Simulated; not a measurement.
V3+, configuration [Ar] 3d2.

Method: scalar-relativistic Kohn-Sham, PBE, spin-polarised, spherical densities, finite nucleus; open shells are filled with parallel spins first; Fermi nuclear charge, rms radius 3.6002 fm; computed with a radial shooting solver on a logarithmic mesh with Libxc functionals.

Energy parts (eV):
total: -25773.826
kinetic: 26014.709
electron-nucleus: -60667.346
Hartree: 10083.985
exchange-correlation: -1205.174

Orbitals (lengths in bohr, moments of r in powers of bohr; r(90%) holds 90 % of the orbital's charge):
| orbital | occ. | eigenvalue (eV) | r(90%) | <r^2> |
|---|---|---|---|---|
| 1s up | 1 | -5399.077 | 0.119 | 0.005937 |
| 1s down | 1 | -5399.091 | 0.119 | 0.005937 |
| 2s up | 1 | -637.8328 | 0.479 | 0.1124 |
| 2s down | 1 | -637.0167 | 0.478 | 0.1122 |
| 2p up | 3 | -538.2289 | 0.451 | 0.09268 |
| 2p down | 3 | -537.6026 | 0.450 | 0.09242 |
| 3s up | 1 | -104.7643 | 1.40 | 1.009 |
| 3s down | 1 | -102.4671 | 1.40 | 1.012 |
| 3p up | 3 | -78.2496 | 1.52 | 1.153 |
| 3p down | 3 | -75.9913 | 1.52 | 1.161 |
| 3d up | 2 | -37.8653 | 1.94 | 1.705 |
| 3d down | 0 | -35.7212 | 1.98 | 1.757 |
| 4s up | 0 | -28.1894 | 3.61 | 7.044 |
| 4s down | 0 | -26.9086 | 3.63 | 7.100 |
| 4p up | 0 | -22.2071 | 4.11 | 9.052 |

The highest occupied level is 3d up at -37.865 eV. The spin density at the nucleus is -0.5426 e/bohr^3 (1s -0.0024, 2s -0.8041, 3s 0.2639). For comparison, the ionisation energy in NIST's Atomic Spectra Database is 46.709 eV (measured). In exact Kohn-Sham theory the highest level is minus the ionisation energy, but local and semilocal functionals leave it too shallow, through self-interaction and a potential that decays too fast; potentials with the right tail come closer. Summed over all electrons, <r^2> = 13.16 bohr^2, which gives a Langevin (diamagnetic) susceptibility term of -10.4 x 10^-6 cm^3/mol. The electron density at the nucleus is 9944 e/bohr^3 (large components only). The density falls to 0.001 e/bohr^3 at r = 2.79 bohr. Spin moment in Bohr magnetons: 2.

Cost: the calculation behind this took 0.2 s of wall time on one thread (processor not recorded).
